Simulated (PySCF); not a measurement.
C₃H₁₀O₂Si, SMILES CCO[Si@@H](C)O.

Coordinates come from a PBE0-D3(BJ)/def2-SVP optimisation. The structure was generated by enumeration; whether it is a known compound was not checked. One conformer was computed; it need not be the lowest.

Two levels are set side by side: PBE/def2-TZVP (PySCF) and r2SCAN/def2-TZVP (PySCF). Same geometry, gas phase. Differences are taken from unrounded values.

```tsv
quantity	r2SCAN	PBE	PBE minus r2SCAN
orbital gap (eV)	7.33	6.39	-0.94
highest occupied level (eV)	-6.67	-6.35	0.32
lowest empty level (eV)	0.66	0.04	-0.62
dipole moment (D)	1.30	1.23	-0.07
mean polarisability (bohr³)	69.6	71.9	2.3
```

Rough cost on one machine, each run with all the roots and properties that it gave: r2SCAN against PBE about 3 times.
